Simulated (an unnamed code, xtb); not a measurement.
**Relative energy of two isomers of C3H5ClN2Si**

We compare I, `Cl[SiH2]n1ccnc1`, a singlet, with II, `[SiH3]n1ccnc1Cl`, a singlet. Both are isolated molecules in the gas phase, relaxed with PBE0-D3(BJ)/def2-SVP; the shapes shown needn't be the lowest conformers.

I (Å):

```
atom    x (Å)    y (Å)    z (Å)
   C  -0.6159  -1.4459  -2.3925
   C   0.1053  -2.4758  -1.8505
   C  -0.9514  -1.5967  -0.2254
  Cl  -1.2326   2.2722  -1.4639
   N  -1.3106  -0.8700  -1.3407
   N  -0.1166  -2.5575  -0.4996
  Si  -2.3533   0.5484  -1.3875
   H  -3.1392   0.5273  -0.1314
   H  -3.1783   0.4763  -2.6167
   H  -0.6987  -1.0746  -3.4116
   H   0.7708  -3.1679  -2.3652
   H  -1.3518  -1.3635   0.7625
```

II (Å):

```xyz
12

C     0.8241   -1.4630   -0.8070
C     1.2669   -1.5418    0.4867
C    -0.6893   -2.3342    0.4962
Cl   -2.1932   -3.0295    0.9362
N    -0.4625   -1.9829   -0.8076
N     0.3026   -2.0922    1.2937
Si   -1.5861   -2.1624   -2.1852
H    -0.8323   -1.6269   -3.3503
H    -2.8160   -1.3665   -1.9335
H    -1.9155   -3.5991   -2.3769
H     1.2933   -1.0922   -1.7150
H     2.2316   -1.2317    0.8853
```

Estimate E(II) − E(I) at the level CCSD(T)/def2-SVP + ΔMP2/def2-TZVPP.

Calculated at CCSD(T)/def2-SVP + ΔMP2/def2-TZVPP: E(II) − E(I) = +38.1 kcal/mol, so structure I lies lower.

How the difference moves with the method:

| level | geometry | E(II) − E(I) (kcal/mol) | departure from the last row (kcal/mol) | job, with rough time for the two |
| --- | --- | --- | --- | --- |
| GFN2-xTB | GFN2-xTB | +21.0 | −17.1 | optimisation |
| HF/STO-3G | GFN2-xTB | +36.5 | −1.6 | single point, 0.28 s |
| r2SCAN-D4/def2-SVP | GFN2-xTB | +35.7 | −2.4 | single point, 3.2 s |
| PBE0-D3(BJ)/def2-SVP | PBE0-D3(BJ)/def2-SVP | +35.6 | −2.5 | optimisation, 42 s |
| HF/def2-SVP | PBE0-D3(BJ)/def2-SVP | +40.7 | +2.6 | part of the CCSD(T) run |
| MP2/def2-SVP | PBE0-D3(BJ)/def2-SVP | +35.5 | −2.6 | part of the CCSD(T) run |
| CCSD(T)/def2-SVP | PBE0-D3(BJ)/def2-SVP | +35.3 | −2.8 | single point |
| CCSD(T)/def2-SVP + ΔMP2/def2-TZVPP | PBE0-D3(BJ)/def2-SVP | +38.1 |  | single point, 35 s |

As drawn, II has 1 C–Cl, 1 Si–H in place of 1 Cl–Si, 1 C–H.

The levels shown agree on the order. The largest departure from CCSD(T)/def2-SVP + ΔMP2/def2-TZVPP is that of GFN2-xTB, 17.1 kcal/mol. The last row adds to CCSD(T) the change of the MP2 difference between the two basis sets, here +2.8 kcal/mol.

With thermal terms from frequencies at re-optimised GFN2-xTB minima (ideal gas, soft modes damped towards free rotors, one conformer each, 298.15 K, 1 atm): the zero-point term adds −2.0 kcal/mol; ΔH is +36.1 and ΔG +36.4 kcal/mol.

The correlated steps freeze 15 core orbitals. Codes used: unnamed code, xtb 6.7.1; the last row on 4 threads of Arm Neoverse V2 on a shared host.

Wall time of the runs with 12 atoms in the input: unnamed code (10 runs), 0.14 to 30 s each. They ran on 4 threads of Arm Neoverse V2. The machines were shared with other jobs. The unnamed code was a development build.
